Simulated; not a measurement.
Values are calculated unless marked as measured or tabulated.
Pt II, configuration [Xe] 4f14 5d9 (the NIST ground configuration). Level of theory: Dirac Kohn-Sham, PBE, spin-unpolarised, spherical densities, finite nucleus; open shells fill j = l - 1/2 first; Fermi nuclear charge, rms radius 5.427 fm (a radial shooting solver on a logarithmic mesh with Libxc functionals).

Normalised radial functions P(r) = r R(r) (large component), r in bohr:

r	5s1/2	5p1/2	5d5/2
0.003565	0.1750	0.0358	0.0002
0.00415	0.1869	0.0430	0.0003
0.004832	0.1973	0.0517	0.0004
0.00567	0.2057	0.0628	0.0006
0.006601	0.2101	0.0755	0.0009
0.007746	0.2095	0.0916	0.0014
0.009018	0.2024	0.1096	0.0022
0.0105	0.1873	0.1305	0.0033
0.01232	0.1610	0.1556	0.0050
0.01434	0.1247	0.1820	0.0075
0.01683	0.0738	0.2117	0.0112
0.01959	0.0135	0.2402	0.0164
0.02281	-0.0565	0.2665	0.0237
0.02677	-0.1364	0.2882	0.0344
0.03116	-0.2112	0.2985	0.0482
0.03657	-0.2784	0.2922	0.0676
0.04257	-0.3188	0.2641	0.0911
0.04996	-0.3222	0.2052	0.1214
0.05816	-0.2769	0.1189	0.1549
0.06771	-0.1786	0.0050	0.1907
0.07945	-0.0233	-0.1345	0.2268
0.0925	0.1534	-0.2670	0.2531
0.1085	0.3314	-0.3772	0.2636
0.1264	0.4451	-0.4223	0.2478
0.1471	0.4584	-0.3818	0.1990
0.1726	0.3333	-0.2334	0.1083
0.201	0.0899	-0.0066	-0.0107
0.2358	-0.2380	0.2722	-0.1538
0.2746	-0.5215	0.5012	-0.2813
0.3222	-0.6753	0.6190	-0.3729
0.3751	-0.6072	0.5567	-0.3909
0.4367	-0.3208	0.3160	-0.3252
0.5124	0.1442	-0.0791	-0.1684
0.5966	0.6194	-0.4987	0.0430
0.7001	1.0168	-0.8778	0.2935
0.815	1.2082	-1.0994	0.5186
0.9488	1.1969	-1.1526	0.6968
1.113	1.0117	-1.0445	0.8098
1.296	0.7525	-0.8406	0.8401
1.521	0.4794	-0.5916	0.8009
1.771	0.2730	-0.3773	0.7145
2.061	0.1353	-0.2140	0.6003
2.419	0.0548	-0.1026	0.4691
2.816	0.0195	-0.0442	0.3487
3.305	0.0053	-0.0153	0.2379
3.848	0.0012	-0.0046	0.1535
4.515	0.0002	-0.0010	0.0881
5.256	0.0000	-0.0002	0.0467
6.119	0.0000	0.0000	0.0218
7.181	0.0000	0.0000	0.0084
8.36	0.0000	0.0000	0.0028
9.81	0.0000	0.0000	0.0007
11.42	0.0000	0.0000	0.0002

5s1/2: eigenvalue -109.64 eV, 4 radial nodes at r = 0.0202, 0.0811, 0.210, 0.489 bohr, <r> = 0.954 bohr, 90 % of the charge inside 1.37 bohr. 5p1/2: eigenvalue -75.056 eV, 3 radial nodes at r = 0.0681, 0.202, 0.498 bohr, <r> = 1.04 bohr, 90 % of the charge inside 1.50 bohr. 5d5/2: eigenvalue -13.730 eV, 2 radial nodes at r = 0.198, 0.580 bohr, <r> = 1.68 bohr, 90 % of the charge inside 2.64 bohr.

The run behind this took 0.23 s of wall time on one thread (processor not recorded).
